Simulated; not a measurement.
Values are calculated unless marked as measured or tabulated.
Kinetic energies: the exact non-interacting value of the Kohn-Sham orbitals and orbital-free approximations, as 100 (|E| - |E exact|)/|E exact|, negative where the magnitude is too small. Species: Ne [Ne]; Po+ [Hg] 6p3; He [He]. Level of theory: non-relativistic Kohn-Sham, PBE, spin-polarised, spherical densities, point nucleus (a radial shooting solver on a logarithmic mesh with Libxc functionals). Every spin shell is full or empty, so the densities are truly spherical. Functionals are evaluated on that one density, not self-consistently.

functional            Ne      Po+       He
exact (hartree)  128.563  20675.3  2.85595
Thomas-Fermi       -8.55    -4.53   -11.25
TF + vW           +61.71   +30.29   +88.75
TF + vW/5          +5.50    +2.43    +8.75
LC94               -0.17    +0.03    -0.44
APBEK              -0.03    +0.06    -0.51
Perdew 92          -0.73    -0.66    -0.11
Thakkar            -0.21    -0.78    -0.13
Pearson            -2.53    -0.81    -4.91
PG1               +30.04   +12.18   +51.16
DePristo-Kress     -0.41    -0.19    -0.41

Run times: 3 timed runs behind this needed 0.12 to 0.45 s of wall time each, on one thread (processor not recorded).
